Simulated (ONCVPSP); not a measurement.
**Scattering properties, ONCV potential for rubidium (Rb)**

```json
{
 "Element": "rubidium (Rb)",
 "Generator": "ONCVPSP 4.0.1",
 "Type": "optimised norm-conserving Vanderbilt (ONCV)",
 "Functional": "PBEsol",
 "Relativity": "scalar-relativistic",
 "Frozen core": "[Ar] 3d10",
 "Valence charge": "9",
 "Reference configuration": "4s2 4p6 4d0.5 5s0.5",
 "Partial waves": "4s+5s: rc 2.55 bohr, ncon 3, nbas 6, qcut 4.6 1/bohr, 2 projectors; 4p: rc 1.60 bohr, ncon 4, nbas 7, qcut 5.8 1/bohr, 2 projectors, debl 2.4 Ha; 4d: rc 4.00 bohr, ncon 3, nbas 7, qcut 2.3 1/bohr, 2 projectors, debl 1.1 Ha",
 "Local potential": "polynomial inside 1.05 bohr (lpopt 5, dvloc0 0 Ha)",
 "Core correction": "Teter function, fcfact 2, rcfact 1.8"
}
```

The phase is arctan(r·R′/R) of the radial function R(r), unwrapped; energies in Ha, scanned from -3 to 5 Ha. A pole is an energy at which the radial function vanishes at the test radius. The pseudo phase is shifted by a multiple of π to meet the all-electron one at the reference energy, and phase errors are pseudo minus all-electron; the curves can meet again beyond the range given. Levels narrower than the energy grid can be missing from the lists of poles.

```tsv
channel	radius (bohr)	reference energy (Ha)	poles, all-electron	poles, pseudo	unbroken range about the reference energy with phases within 0.05 rad	phase error 1 Ha above the reference energy (rad)
s	2.59	-0.10	-1.08, 2.41	-1.08, 0.28, 2.45	below 0.2	-3.131
p	1.62	-0.62	1.65	1.65	below 4.8	-0.000
d	4.05	-0.01	0.20, 1.36, 3.30	0.21, 1.38, 4.76	below 0.4	+0.001
```

Note: no bound ghost flagged; GHOST(+) flagged for s at 7.2 eV, d at 233.2 eV, d at 331.1 eV.

Phases in the p channel:

| E (Ha) | all-electron | pseudo |
| --- | --- | --- |
| -2.98 | 1.071 | 1.070 |
| -2.54 | 0.955 | 0.953 |
| -2.10 | 0.752 | 0.751 |
| -1.66 | 0.365 | 0.364 |
| -1.22 | -0.275 | -0.275 |
| -0.78 | -0.839 | -0.839 |
| -0.34 | -1.147 | -1.147 |
| 0.10 | -1.315 | -1.315 |
| 0.54 | -1.419 | -1.419 |
| 0.98 | -1.491 | -1.491 |
| 1.42 | -1.546 | -1.546 |
| 1.86 | -1.593 | -1.593 |
| 2.30 | -1.636 | -1.636 |
| 2.74 | -1.678 | -1.679 |
| 3.18 | -1.725 | -1.726 |
| 3.62 | -1.781 | -1.784 |
| 4.06 | -1.856 | -1.863 |
| 4.50 | -1.968 | -1.990 |
| 4.94 | -2.163 | -2.234 |

Run time: the ONCVPSP run behind this took 7.6 s of wall time on one thread (processor not recorded).
